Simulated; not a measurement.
Reactions of C₃H₆BClS, SMILES `CB(C=S)CCl`.

Calculated with an electronic-structure code (gas phase, PBE0-D4/def2-TZVP geometries, no zero-point term in ΔE). CCSD(T)/CBS is the MP2 limit (def2-TZVPP, def2-QZVPP) plus CCSD(T) − MP2 in def2-TZVPP, frozen cores. This one scheme is used for every species, atoms too. Functionals use def2-TZVPP. No spin–orbit coupling; open shells (•) take unrestricted orbitals. Spin–orbit coupling would lower the free atoms: a little for B, C, Cl, S. One conformer a species, not always the lowest. Close contacts that the SMILES don't draw, and that count in the energies: Cl···B 2.32 Å in `CB([SiH3])CCl`.

```json
{"reaction": "`CB(C=S)CCl` + H₂S → `CB(S)CCl` + `C=S`", "MP2/CBS(def2) (eV)": "-0.77", "CCSD/CBS(def2) (eV)": "-0.75", "PBE0-D4 (eV)": "-0.74", "ωB97M-V (eV)": "-0.74", "CCSD(T)/CBS(def2) (eV)": "-0.75"}
{"reaction": "`CB(C=S)CCl` + SiH₄ → `CB([SiH3])CCl` + `C=S`", "MP2/CBS(def2) (eV)": "0.48", "CCSD/CBS(def2) (eV)": "0.42", "PBE0-D4 (eV)": "0.40", "ωB97M-V (eV)": "0.45", "CCSD(T)/CBS(def2) (eV)": "0.42"}
{"reaction": "`CB(C=S)CCl` + `C#C[SiH2]S` → `C#CB(C)CCl` + `S=C[SiH2]S`", "MP2/CBS(def2) (eV)": "0.03", "CCSD/CBS(def2) (eV)": "0.02", "PBE0-D4 (eV)": "0.01", "ωB97M-V (eV)": "0.01", "CCSD(T)/CBS(def2) (eV)": "0.02"}
{"reaction": "`CB(C=S)CCl` + `CB(C)C` → `CB(C)CCl` + `CB(C)C=S`", "MP2/CBS(def2) (eV)": "-0.01", "CCSD/CBS(def2) (eV)": "-0.02", "PBE0-D4 (eV)": "-0.02", "ωB97M-V (eV)": "-0.02", "CCSD(T)/CBS(def2) (eV)": "-0.02"}
{"reaction": "`CB(C=S)CCl` + H₂ → `CCl` + `CBC=S`", "MP2/CBS(def2) (eV)": "-0.05", "CCSD/CBS(def2) (eV)": "-0.14", "PBE0-D4 (eV)": "-0.14", "ωB97M-V (eV)": "-0.12", "CCSD(T)/CBS(def2) (eV)": "-0.10"}
{"reaction": "`CB(C=S)CCl` + fluoromethane → `CB(F)CCl` + `CC=S`", "MP2/CBS(def2) (eV)": "-2.12", "CCSD/CBS(def2) (eV)": "-2.12", "PBE0-D4 (eV)": "-2.05", "ωB97M-V (eV)": "-2.11", "CCSD(T)/CBS(def2) (eV)": "-2.08"}
{"reaction": "`CB(C=S)CCl` + BH₃ → `BB(C)CCl` + `C=S`", "MP2/CBS(def2) (eV)": "0.39", "CCSD/CBS(def2) (eV)": "0.26", "PBE0-D4 (eV)": "0.26", "ωB97M-V (eV)": "0.27", "CCSD(T)/CBS(def2) (eV)": "0.30"}
{"reaction": "`CB(C=S)CCl` → B• + 3 C• + Cl• + 6 H• + S•", "MP2/CBS(def2) (eV)": "48.13", "CCSD/CBS(def2) (eV)": "46.33", "PBE0-D4 (eV)": "47.87", "ωB97M-V (eV)": "47.57", "CCSD(T)/CBS(def2) (eV)": "47.17"}
{"reaction": "`CB(C=S)CCl` + propene → `C=CCCCl` + `CBC=S`", "MP2/CBS(def2) (eV)": "0.43", "CCSD/CBS(def2) (eV)": "0.45", "PBE0-D4 (eV)": "0.43", "ωB97M-V (eV)": "0.45", "CCSD(T)/CBS(def2) (eV)": "0.44"}
{"reaction": "`CB(C=S)CCl` + NH₃ → `CB(N)CCl` + `C=S`", "MP2/CBS(def2) (eV)": "-1.07", "CCSD/CBS(def2) (eV)": "-1.16", "PBE0-D4 (eV)": "-1.08", "ωB97M-V (eV)": "-1.15", "CCSD(T)/CBS(def2) (eV)": "-1.11"}
```

Largest T1 diagnostic: 0.019, for `CBC=S`.

Wall times of runs on species here (2 to 13 atoms): PBE0-D4/def2-TZVPP single point (24 runs), 0.05 to 10 s each on 2 to 4 threads; B97M-V/def2-TZVPP single point (17 runs), 0.15 to 13 s each on 2 to 4 threads; CCSD(T)/def2-QZVPP single point (8 runs), 0.15 to 28 s each on 2 threads; PBE0-D4/def2-TZVP relaxation (24 runs), 0.15 s to 3.9 min each on 2 to 4 threads; PBE0-D4/def2-TZVP vibrational analysis (17 runs), 0.15 s to 4.4 min each on 2 to 4 threads; CCSD(T)/def2-TZVPP single point (24 runs), 0.1 s to 6.4 min each on 2 to 4 threads. They ran on various AMD EPYC, Arm Neoverse and Intel Xeon processors (where recorded). Some hosts were shared with other jobs. The program was a development build.
